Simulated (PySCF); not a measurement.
Ru(Cp)2 (C10H10Ru), SMILES [Ru+2].c1cc[cH-]c1.c1cc[cH-]c1 (of its parts, which are bonded in the computed structure), neutral, multiplicity 1.

The structure is a stationary point at B3LYP-D3(BJ)/def2-SVP. The spin state was assumed, not searched. The isomer is the one that the SMILES or the coordinates give; other isomers of the formula were not compared. The def2 effective core potentials stand for the cores of Ru; spin–orbit coupling is left out.

Level of theory: PBE0/def2-SVP (PySCF).

Symmetry labels are those of the subgroup C2v that the program uses (full group D5h).

Computed valence orbital energies around the gap with their symmetry:
| orbital | symmetry | energy (eV) |
|---|---|---|
| HOMO−7 | B2 | -10.29 |
| HOMO−6 | A2 | -8.36 |
| HOMO−5 | B2 | -8.36 |
| HOMO−4 | B1 | -6.88 |
| HOMO−3 | A1 | -6.88 |
| HOMO−2 | A1 | -6.04 |
| HOMO−1 | A1 | -5.87 |
| HOMO | B1 | -5.87 |
| LUMO | A2 | 0.38 |
| LUMO+1 | B2 | 0.38 |
| LUMO+2 | A1 | 1.32 |
| LUMO+3 | B2 | 1.51 |
